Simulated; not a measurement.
Task: These are the eigenvalues of the occupied orbitals of an atom or ion with whole-number occupations (eV). Method: Dirac Kohn-Sham, BLYP, spin-unpolarised, spherical densities, finite nucleus; Fermi nuclear charge, rms radius of each element as measured or else 0.836 A^(1/3) + 0.57 fm; computed with a radial shooting solver on a logarithmic mesh with Libxc functionals.

orbital  eigenvalue
1s1/2     -138264.6
2s1/2     -29002.37
2p1/2     -28173.42
2p3/2     -22902.53
3s1/2     -9709.419
3p1/2     -9333.237
3p3/2     -8067.397
3d3/2     -7486.851
3d5/2     -7237.905
4s1/2     -4473.860
4p1/2     -4303.490
4p3/2     -3886.763
4d3/2     -3628.058
4d5/2     -3545.672

Which element is it, and in what charge state? The configuration may be excited. Open shells, if any, fill j = l - 1/2 first.

Result: Z = 98, californium, charge +57: Cf57+ in [Kr] 4d5. The list shows which subshells hold electrons but not how many an open one holds; the 1s level, -5081.1 hartree, gives Z - s = 100.8 by -(Z - s)^2/2, which with screening and relativity narrows Z to a few neighbours, and the depths of the outer levels then fix element, charge and occupations together.

Timing: the run behind this took 0.09 s of wall time on one thread (processor not recorded).
